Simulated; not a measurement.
Reaction (ligand exchange at the Si–N bond): `CC(C)(C)N[Si](F)(F)F` + H–F → `F[Si](F)(F)F` + `CC(C)(C)N`

Calculated with an electronic-structure code (gas phase, PBE0-D4/def2-TZVP geometries, no zero-point term in ΔE). CCSD(T)/CBS is the MP2 limit (def2-TZVPP, def2-QZVPP) plus CCSD(T) − MP2 in def2-TZVPP, frozen cores. This one scheme is used for every species. One conformer a species, not always the lowest.

| species | HF/def2-TZVPP energy (Eh) |
| --- | --- |
| `CC(C)(C)N[Si](F)(F)F` | -799.49161 |
| H–F | -100.06520 |
| `F[Si](F)(F)F` | -687.18073 |
| `CC(C)(C)N` | -212.41031 |

Problem. Work out ΔE.

Solution. ΔE = (-687.18073) + (-212.41031) − (-799.49161) − (-100.06520) = -0.03423 Eh = -89.9 kJ/mol. CCSD(T)/CBS gives -67.3 kJ/mol.

Largest T1 diagnostic among the species: 0.011.

Leaving LDA and LC-ωPBE aside and taking each functional with its dispersion term where it has one, the values, not all of them listed here, spread over 21.7 kJ/mol, from B97M-V to revPBE-D4. LDA lies +14.2 kJ/mol from PBE without D4. The D4 term adds +17.5 kJ/mol with B3LYP and +10.3 kJ/mol with PBE0; it sums over pairs of atoms, weighted by their polarisabilities, and B3LYP, whose exchange is more repulsive, gets the larger term. In def2-TZVPP, CCSD(T) changes the Hartree–Fock value by +20.3 kJ/mol (the triples alone add +2.8 kJ/mol) and MP2 changes it by +21.9 kJ/mol.

B3LYP here is the variant with VWN-RPA as its local correlation; programs differ in this.

Wall times of runs on species here (2 to 19 atoms): CCSD(T)/def2-QZVPP single point, 0.75 s on 2 threads; CCSD(T)/def2-TZVPP single point (4 runs), 0.25 s to 10 min each on 2 to 5 threads, plus one NVIDIA H100 GPU for one of the runs. They ran on AMD EPYC 7R13 or Arm Neoverse V2 (where recorded). Some hosts and some GPUs were shared with other jobs. The program was a development build.
